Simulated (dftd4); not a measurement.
CN, charge +1, singlet, at a GFN2-xTB geometry (a state made from the parent by changing its charge); dftd4 4.2.0 with D4 for b97d.

Input for dftd4:
```
$ dftd4 mol.xyz --func b97d --charge 1 --json dftd4.json --noedisp --property

# file mol.xyz
2

C     -0.00000000    -0.00000000    -0.59337256
N      0.00000000     0.00000000     0.50860505
```

The log (banner, timings and long lists left out):

```
                    ____  _____ _____     ____  _  _
      -------------|  _ \|  ___|_   _|---|  _ \| || |------------
     |             | | | | |_    | | ___ | | | | || |_           |
     |             | |_| |  _|   | ||___|| |_| |__   _|          |
     |             |____/|_|     |_|     |____/   |_|            |
     |             ===================================           |
     |            E. Caldeweyher, S. Ehlert & S. Grimme          |
     |          Mulliken Center for Theoretical Chemistry        |
     |                    University of Bonn                     |
      -----------------------------------------------------------

Rational (Becke-Johnson) damping: b97d-D4-ATM
---------------------
  s6         1.0000
  s8         1.6946
  s9         1.0000
  a1         0.2890
  a2         4.1341
 alp        16.0000
--------------------

Atomic data, radii in Ångström:
------------------------------------------------------
   Z          R(cov)      r4/r2   hardness         EN
------------------------------------------------------
   6 C        1.0000     1.6431     0.4220     2.5500
   7 N        0.9467     1.4350     0.5044     3.0400
------------------------------------------------------

Atomic reference systems (in atomic units):
----------------------------------------------------------------------------
   Z        #      CN     q+Z       C6(AA)   #      CN     q+Z       C6(AA)
----------------------------------------------------------------------------
   6 C      1  0.0000  6.0000      49.3833   2  0.9189  5.8288      52.1688
            3  1.9079  5.8579      35.6972   4  2.8312  5.7775      35.8445
            5  3.7487  5.7435      28.6317   6  2.9183  5.8956      32.2504
            7  0.8556  6.2103      25.6194
   7 N      1  0.0000  7.0000      25.3714   2  0.8583  6.6470      32.5496
            3  1.8399  6.6987      28.5877   4  2.5804  6.1757      42.3910
            5  0.9809  7.0000      18.1534
----------------------------------------------------------------------------

Atomic properties (in atomic units):
----------------------------------------------------------------------------
     #    Z              CN          q      C6(AA)        C8(AA)   alpha(0)
----------------------------------------------------------------------------
     1    6 C        0.9105     0.7868     20.2292      585.0647     7.5010
     2    7 N        0.9105     0.2132     17.4280      384.4765     6.0431
----------------------------------------------------------------------------

Molecular properties (in atomic units):
----------------------------------------
 molecular C6                  74.9097
 molecular C8                1910.5135
----------------------------------------

Dispersion energy:      -1.4506882624492E-03 Eh

[Info] JSON dump of results written to 'dftd4.json'
```
